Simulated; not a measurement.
Species: Fr+. Configuration: [Rn]. Method: Dirac Kohn-Sham, Slater X-alpha with alpha = 0.741, spin-unpolarised, spherical densities, point nucleus; computed with a radial shooting solver on a logarithmic mesh with Libxc functionals.

Radial electron density D(r) = 4 pi r^2 rho(r):

r (bohr),D(r) (e/bohr)
0.001421,27.62
0.00191,40.05
0.002589,56.87
0.003508,77.45
0.004717,99.17
0.006393,119.0
0.008595,130.1
0.01165,129.2
0.01566,119.8
0.02123,116.4
0.02877,133.9
0.03867,160.4
0.05241,161.9
0.07047,137.7
0.09551,140.4
0.1294,158.9
0.174,122.6
0.2358,94.82
0.3171,111.1
0.4297,78.98
0.5824,39.82
0.783,30.83
1.061,18.84
1.427,9.549
1.934,5.767
2.6,2.746
3.523,0.6951
4.775,0.07918
6.42,0.003601

D(r) has 4 maxima, at r = 0.00977, 0.0457, 0.126, 0.320 bohr, and minima at 0.0196, 0.0807, 0.227 bohr, inside which lie 2.06, 10.99, 30.05 electrons.

Run time: the calculation behind this took 0.17 s on one thread (processor not recorded).
